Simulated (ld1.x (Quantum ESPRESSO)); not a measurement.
**What one change does to a pseudopotential (Ra, TM)**

* Element: Ra (Z = 88)
* Generator: ld1.x (Quantum ESPRESSO) 7.5
* Type: norm-conserving Troullier–Martins (Kleinman–Bylander form)
* Functional: PBE
* Relativity: scalar-relativistic
* Frozen core: [Rn]
* Valence charge: 2
* Reference configuration: 6d0 7s1 7p1
* Partial waves: 7s (bound): rc 4.20 bohr; 6d (bound, empty): rc 3.75 bohr; 7p (bound): rc 3.85 bohr
* Local potential: the p channel
* Core correction: Bessel-smoothed model core inside 3.55 bohr

Change: wave 7s (bound): rc 4.20 bohr becomes 7s (bound): rc 4.68 bohr.

Cutoffs: the cutoffs (Ry, on a coarse ladder) from which the occupation-weighted sum of valence levels, in a spherical-Bessel basis at the reference potential, stays within 10 and 1 mRy of its value at 400 Ry; they do not see the model core or the augmentation charge, which bear on the density cutoff. Errors are all-electron minus pseudo energies relative to the spin-unpolarised reference configuration.

Q: How do hardness, ghosts and transferability respond?

A: Both files are so soft that the ladder of cutoffs tells neither apart; both files keep a bound ghost (s); of the 7 tests that both files solve, the error grows in 3 and shrinks in 1 by more than 15 % and 0.3 meV (median size 10.1 → 13.3 meV).

```csv
quantity,base,changed
"cutoff, loose",6 Ry,6 Ry
"cutoff, tight",8 Ry,8 Ry
bound ghosts,s,s
"error for 6d0 7s2 7p0, meV [ΔE -2.34 eV]",-10,-13
"error for 6d0 7s1 7p0, meV [ΔE 3.10 eV]",-2.7,-2.6
"error for 6d0 7s1.5 7p0, meV [ΔE -0.17 eV]",-3.6,-4.9
"error for 6d1 7s0 7p0, meV [ΔE 4.74 eV]",-33,-27
"error for 6d0 7s0 7p2, meV [ΔE 2.47 eV]",0.0,-3.5
"error for 6d0.5 7s1.5 7p0, meV [ΔE -1.35 eV]",-22,-25
"error for 6d1 7s1 7p0, meV [ΔE -0.36 eV]",-41,-40
```

 A true bound ghost makes a file unfit for plane-wave use even where its test errors are small: the radial tests pick states by their node count and pass the ghost by.

Of two timed runs behind this, the shorter needed 2.2 s of wall time and the longer 3.2 s, on one thread (processor not recorded).
